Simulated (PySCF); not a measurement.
# Assigning NMR signals

Geometry (Å), atoms numbered from 1 in this order:
```xyz
21

C    -2.0339    0.9430    0.4521
C    -0.5490    0.9873    0.1213
C     0.0309   -0.4228   -0.0113
C     1.4962   -0.4349   -0.4433
B     2.3722    0.6759    0.2161
C     3.9187    0.5839    0.1293
N     5.0760    0.5109    0.0723
C     1.7108    1.9492    0.8314
C     0.2262    1.7988    1.1616
H    -2.2037    0.4382    1.4177
H    -2.6009    0.3928   -0.3146
H    -2.4611    1.9550    0.5266
H    -0.4301    1.4937   -0.8575
H    -0.5827   -1.0117   -0.7127
H    -0.0655   -0.9276    0.9674
H     1.5772   -0.1853   -1.5251
H     1.9558   -1.4340   -0.3710
H     1.8498    2.7014    0.0229
H     2.2941    2.3607    1.6715
H     0.1193    1.2970    2.1402
H    -0.2430    2.7894    1.2817
```

PySCF 2.14 calculation with CAM-B3LYP/pcSseg-1 with gauge-including orbitals and geometry: PBE0-D3(BJ)/def2-SVP; no solvent model, equivalent nuclei averaged, no relativistic terms, single conformer.

References, each an isolated molecule treated in the same way: ¹³C (σref 182.45), ¹H (σref 31.33) against TMS.

Question: Assign these signals to the numbered atoms. ¹³C{¹H} NMR (computed): δ 131.0 (C), 34.8 (CH), 33.1 (CH2), 30.5 (CH2), 24.6 (CH3).

Answer: 
131.0 → C6, nitrile carbon: C≡N carbons fall here, among the sp2 signals but without a proton
34.8 → C2, sp3 CH in a ring: saturated and bonded to C and H only
33.1 → C3/C9, sp3 CH2 in a ring: saturated and bonded to C and H only
30.5 → C4/C8, sp3 CH2 bonded to B
24.6 → C1, methyl carbon: aliphatic region, no heteroatom directly attached

C2 and C3/C9 lie closer than the usual error of such a calculation, so a measured spectrum could show them in the other order.

Question: Assign these signals to the numbered atoms. ¹H NMR (400 MHz, computed): δ 1.93 (m, 2H), 1.67 (m, 2H), 1.13 (m, 1H), 1.05 (m, 3H), 0.92 (m, 2H), 0.84 (m, 2H).

Answer: 
```tsv
δ (ppm)	atoms	environment	reason
1.93	H17/H19	hydrogen on an sp3 CH2 bonded to B	–
1.67	H14/H21	hydrogen on an sp3 CH2 in a ring	–
1.13	H13	hydrogen on an sp3 CH in a ring	far from electronegative atoms and π systems
1.05	H10/H11/H12	hydrogen on a methyl carbon	far from electronegative atoms and π systems
0.92	H15/H20	hydrogen on an sp3 CH2 in a ring	–
0.84	H16/H18	hydrogen on an sp3 CH2 bonded to B	–
```

H13 and H10/H11/H12; H15/H20 and H16/H18 lie closer than the usual error of such a calculation, so a measured spectrum could show them in the other order.

A carbon bonded to boron is broadened by the quadrupolar boron nucleus and is often missing from a measured spectrum. Shifts are as computed, not scaled to solution data. Of 1211 compounds with measured shifts, 218 miss one by over three times the rms of a fit or turn the order of signals round; such compounds aren't used in these exercises. No couplings were computed; multiplicities are counted from neighbouring protons, with m where these are inequivalent, close in shift, in a saturated or five-membered ring or joined by F or P, and br s for small geminal =CH2 splittings.

Time and hardware: the CAM-B3LYP/pcSseg-1 NMR shielding run behind this (21 atoms in its input) took 37 s (wall time) on one thread of Intel Xeon 6975P-C, with a peak memory of 1.2 GiB. The host was shared, so the time is rough.
